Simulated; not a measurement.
Reactions of `FC(F)O[SiH3]`.

Isolated molecules relaxed with PBE0-D4/def2-TZVP; ΔE leaves out vibrations. CBS: MP2 limit from def2 TZ/QZ plus the TZ coupled-cluster correction, frozen cores. This one scheme is used for every species. DFT in def2-TZVPP. Open shells (•) are unrestricted, without spin–orbit coupling. Elements past krypton have def2 core potentials. For I outer-core shells are correlated without core-valence functions, which leaves a few kJ/mol of doubt a bond. One conformer a species, not always the lowest.

```csv
reaction,HF/CBS(def2) (eV),r2SCAN-D4 (eV),ωB97M-V (eV),MP2/CBS(def2) (eV),CCSD(T)/CBS(def2) (eV)
`FC(F)O[SiH3]` → `OC(F)F` + `[SiH2]`,3.25,3.46,3.22,3.49,3.27
`FC(F)O[SiH3]` + `CC[SiH](O)P` → `C[SiH2]OC(F)F` + `C[SiH](O)P`,-0.62,-0.70,-0.66,-0.65,-0.63
`FC(F)O[SiH3]` + `C[C@H]1O[Si@H]1F` → `F[Si@@H]1O[C@H]1[SiH3]` + `COC(F)F`,1.61,1.50,1.51,1.60,1.53
`FC(F)O[SiH3]` → `OC(F)(F)[SiH3]`,1.41,1.13,1.13,1.22,1.17
`FC(F)O[SiH3]` + HI → `FC(I)O[SiH3]` + H–F,0.70,0.31,0.37,0.05,0.18
`FC(F)O[SiH3]` + `O[SiH](S)Cl` → `[SiH3]O[SiH](S)Cl` + `OC(F)F`,-0.28,-0.21,-0.22,-0.24,-0.23
`FC(F)O[SiH3]` + H₂ → `FCF` + `O[SiH3]`,-0.50,-0.29,-0.34,-0.42,-0.41
`FC(F)O[SiH3]` → `OC[SiH](F)F`,-2.39,-2.46,-2.48,-2.78,-2.64
`FC(F)O[SiH3]` → `F[C]F` + `O[SiH3]`,2.41,2.79,2.60,2.78,2.61
`FC(F)O[SiH3]` → `[O]C(F)F`• + `[SiH3]`•,4.03,4.97,5.33,5.83,5.44
```

Largest T1 diagnostic: 0.017, for `F[C]F`.

Wall-clock times of runs on species here (2 to 14 atoms): PBE0-D4/def2-TZVPP single point (22 runs), 0.05 to 5.5 s each on 2 to 4 threads; CCSD(T)/def2-TZVPP single point (22 runs), 0.1 s to 13 min each on 2 to 4 threads, plus one NVIDIA H100 GPU for one of the runs. They ran on various AMD EPYC, Arm Neoverse and Intel Xeon processors (where recorded). Some hosts and some GPUs were shared, and the program was a development build.
